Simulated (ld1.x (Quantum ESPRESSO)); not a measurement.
# Pseudopotential generation for einsteinium: ultrasoft, LDA (PZ), scalar-relativistic.

| Property | Result |
| --- | --- |
| Element | einsteinium |
| Generator | ld1.x (Quantum ESPRESSO) 7.5 |
| Type | ultrasoft |
| Functional | LDA (PZ) |
| Relativity | scalar-relativistic |
| Frozen core | [Xe] 4f14 5d10 5f10 |
| Valence charge | 11 |
| Reference configuration | 6s2 6p6 6d1 7s1 7p0 (charge +1) |
| Partial waves | 6s (bound): rcut 2.05, rcutus 2.30 bohr; 7s (bound): rcut 2.05, rcutus 2.30 bohr; 6p (bound): rcut 2.10, rcutus 2.35 bohr; 7p (bound, empty): rcut 2.10, rcutus 2.35 bohr; 6d (bound): rcut 2.70, rcutus 3.30 bohr; 6d channel at 1.05 Ry: rcut 2.70, rcutus 3.30 bohr |
| Local potential | all-electron potential smoothed inside 3.20 bohr (lloc = -1) |
| Core correction | a·sin(br)/r model core inside 1.85 bohr |
| Augmentation charge | PSQ, radius 2.15 bohr |

All-electron outer shells of the reference configuration (LDA (PZ), scalar-relativistic, ld1.x):

```csv
shell,level (eV),outermost node (bohr),outermost maximum (bohr)
6s,-69.18,0.67,1.15
6p,-34.54,0.77,1.41
5f,-15.86,0.38,0.84
7s,-10.64,1.50,2.94
6d,-7.95,0.92,2.13
7p,-5.72,1.94,4.08
```

Task: Estimate the cutoffs (Ry, on a coarse ladder) from which the occupation-weighted sum of valence levels, in a spherical-Bessel basis at the reference potential, stays within 10 and 1 mRy of its value at 400 Ry.

Result: 18 Ry and 25 Ry.

Task: Does the potential have ghost states?

Result: No extra level below or beside the all-electron valence levels (s, p, d, f tested).

Task: Is the overlap operator S = 1 + Σ q|β⟩⟨β| positive definite (Bessel basis up to 400 Ry)?

Result: Yes: its lowest eigenvalue is 0.12 (s channel).

Test run stopped at test 1 of 9 (negative rho).

Run time: the run behind this took 1.3 s of wall time on one thread (processor not recorded).
